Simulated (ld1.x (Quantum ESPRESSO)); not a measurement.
LDA (PZ) PAW dataset for scandium (Sc), scalar-relativistic all-electron reference.

The input file (ld1.x (Quantum ESPRESSO) 7.5):

```
&input
   title='Sc', zed=21., rel=1, dft='PZ', iswitch=3,
   config='[Ar] 3d1 4s2 4p0',
   nld=3, rlderiv=4.95, eminld=-2.0, emaxld=5.0, deld=0.02
 /
 &inputp
   pseudotype=3, lpaw=.true., tm=.true., lloc=-1, rcloc=2.95,
   nlcc=.true., new_core_ps=.true., rcore=1.15,
   which_augfun='BESSEL', rmatch_augfun=1.00,
   file_pseudopw='Sc.UPF', file_wfcaegen='ae.wfc', file_wfcncgen='nc.wfc', file_beta='beta', file_chi='chi', file_wfcusgen='us.wfc'
 /
6
4S  1  0   2.00   0.00  2.55  2.70  0.0
4S  1  0   0.00   0.45  2.55  2.70  0.0
4P  2  1   0.00   0.00  3.70  4.55  0.0
4P  2  1   0.00   4.10  3.70  4.55  0.0
3D  3  2   1.00   0.00  1.30  1.65  0.0
3D  3  2   0.00   0.55  1.30  1.65  0.0
 &test
   configts(1)='3d1 4s2 4p0'
 /
```

Command:

```bash
ld1.x < Sc.in > Sc.out
```

Resulting log (shortened: banner, matrices, multipoles, cross overlaps and the repeated all-electron block are left out):

```
[... start of the log left out ...]
     s(3S/3S) =  1.000000  <r> =   1.0771  <r2> =    1.3405  r(max) =   0.9213
     s(3P/3P) =  1.000000  <r> =   1.1707  <r2> =    1.6194  r(max) =   0.9685
     s(3D/3D) =  1.000000  <r> =   1.8564  <r2> =    4.7308  r(max) =   1.0974
     s(4S/4S) =  1.000000  <r> =   3.6848  <r2> =   15.6367  r(max) =   3.0587
     s(4P/4P) =  1.000000  <r> =   4.9911  <r2> =   29.1306  r(max) =   4.0268

     ------------------------ End of All-electron run ------------------------

     --------------------- Generating PAW atomic setup --------------------

      Generating local potential from pseudized AE potential:
      Matching radius rcloc =   2.9500

      Local pseudo, rcloc= 2.946 Estimated cut-off energy=     2.77 Ry

      Computing core charge for nlcc:

       r > 1.15 : true rho core
      Core charge pseudized with two Bessel functions
      Integrated core pseudo-charge :   9.98
      Wfc-us  4S rcutus= 2.733  Estimated cut-off energy=    16.28 Ry
      Wfc-us  4S rcutus= 2.733  Estimated cut-off energy=     6.83 Ry
      Wfc-us  4P rcutus= 4.506  Estimated cut-off energy=     3.75 Ry
      Wfc-us  4P rcutus= 4.506  Estimated cut-off energy=     7.68 Ry
      Wfc-us  3D rcutus= 1.658  Estimated cut-off energy=    41.23 Ry
      Wfc-us  3D rcutus= 1.658  Estimated cut-off energy=    45.47 Ry

     Required augmentation: BESSEL   radius:    1.000000
     Suggested rho cutoff for augmentation:  98.20 Ry

 %%%%%%%%%%%%%%%%%%%%%%%%%%%%%%%%%%%%%%%%%%%%%%%%%%%%%%%%%%%%%%%%%%%%%%%%%%%%%%
     Error in routine new_paw_hamiltonian (1):
     negative rho
 %%%%%%%%%%%%%%%%%%%%%%%%%%%%%%%%%%%%%%%%%%%%%%%%%%%%%%%%%%%%%%%%%%%%%%%%%%%%%%

     stopping ...
```

The run stopped because the spherical valence density built from the smooth waves and the augmentation charge turned negative at some radius.

The run took about 0.12 s on one core of a shared server CPU.
